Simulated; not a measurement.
Reactions of GeH6OSSi (`[SiH3][O][GeH2][SH]`).

Program: an electronic-structure code. Geometries: PBE0-D4/def2-TZVP. ΔE: electronic, gas phase. CCSD(T)/CBS is the MP2 limit (def2-TZVPP, def2-QZVPP) plus CCSD(T) − MP2 in def2-TZVPP, frozen cores. This one scheme is used for every species. For Ge, Se outer-core shells are correlated without core-valence functions, which leaves a few kJ/mol of doubt a bond. Scalar relativity is left out up to krypton. Each species was taken in one conformer, which may not be the lowest.

| reaction | MP2/CBS(def2) (kJ/mol) | CCSD/CBS(def2) (kJ/mol) | CCSD(T)/CBS(def2) (kJ/mol) |
| --- | --- | --- | --- |
| `[SiH3][O][GeH2][SH]` + `[NH2][AlH][OH]` → `[OH][AlH][NH][SiH3]` + `[OH][GeH2][SH]` | 49 | 50 | 48 |
| `[SiH3][O][GeH2][SH]` + `N=C[SeH]` → `[SiH3]/N=C\[SeH]` + `[OH][GeH2][SH]` | 53 | 59 | 56 |
| `[SiH3][O][GeH2][SH]` + `CCB(O)S` → `CCB(S)O[SiH3]` + `[OH][GeH2][SH]` | 14 | 15 | 15 |
| `[SiH3][O][GeH2][SH]` + `[CH2]1[NH][AlH]1` → `[SiH3][N]1[CH2][AlH]1` + `[OH][GeH2][SH]` | 28 | 32 | 30 |
| `[SiH3][O][GeH2][SH]` + `OC1=CS1` → `[SiH3]OC1=CS1` + `[OH][GeH2][SH]` | 6 | 9 | 8 |
| `[SiH3][O][GeH2][SH]` + `C[SiH3]` → `C[SiH2][GeH2][SH]` + silanol | 31 | 30 | 29 |
| `[SiH3][O][GeH2][SH]` + trifluoromethane → `FC(F)(F)[SiH3]` + `[OH][GeH2][SH]` | 140 | 137 | 135 |

Largest T1 diagnostic: 0.015, for `[CH2]1[NH][AlH]1`.

Wall times of runs on species here (5 to 15 atoms): PBE0-D4/def2-TZVPP single point (17 runs), 0.65 to 5.5 s each on 2 to 4 threads, plus one NVIDIA H100 GPU for one of the runs; PBE0-D4/def2-TZVP vibrational analysis (12 runs), 11 s to 3.4 min each on 2 to 4 threads. They ran on various AMD EPYC, Arm Neoverse and Intel Xeon processors (where recorded). Some hosts and some GPUs were shared, and the program was a development build.
